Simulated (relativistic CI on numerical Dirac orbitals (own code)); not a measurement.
Sensitivity of the levels of Po23+ to α

Computed by Dirac-Coulomb-Breit CI, orbitals from a KLI potential per configuration, derivatives by finite differences, unscaled Slater integrals, QED left out (own radial code, finite nucleus).

Configuration list (outside the closed core [Kr] 4d10): 4f14 5s, 4f14 5p, 4f13 5s2, 4f14 5d, 4f12 5s 5p2, 4f13 5s 5p, 4f12 5s2 5p, 4f13 5p2. Levels of other configurations are missing.

With x = (α/α₀)² − 1 an excitation energy changes as ω = ω₀ + qx; K = 2q/ω₀ is the relative enhancement. Terms are leading LS components, so labels can repeat.

Lowest level 4f14 5s 2S_1/2.

| Level | ω₀ (cm⁻¹) | q (cm⁻¹) |
| --- | --- | --- |
| 4f14 5p 2P°_1/2 | 423430 | 82520 |
| 4f13 5s2 2F°_7/2 | 466166 | -699000 |
| 4f13 5s2 2F°_5/2 | 514620 | -654600 |
| 4f14 5p 2P°_3/2 | 730441 | 485600 |
| 4f13 5s 5p 4D_7/2 | 836386 | -624700 |
| 4f13 5s 5p 2G_7/2 | 866993 | -608100 |
| 4f13 5s 5p 4G_9/2 | 869576 | -613600 |
| 4f13 5s 5p 4F_5/2 | 872568 | -610600 |
| 4f13 5s 5p 4G_5/2 | 887706 | -582600 |
| 4f13 5s 5p 2D_5/2 | 919610 | -563100 |
| 4f13 5s 5p 2G_7/2 | 920318 | -568900 |
| 4f13 5s 5p 4F_3/2 | 924897 | -567300 |
| 4f13 5s 5p 4G_11/2 | 1143401 | -210500 |

At this charge transitions that keep the count of f electrons are usually good to a few per cent. Levels that differ in their count of f electrons can be misplaced by several ten thousand cm⁻¹, since the correlation energy of f electrons is missing or only estimated; rates across such gaps can be off by orders of magnitude.

Q: Which transition from the lowest level has the largest |K|?

A: 4f13 5s2 2F°_7/2 at 466166 cm⁻¹, K = -3.
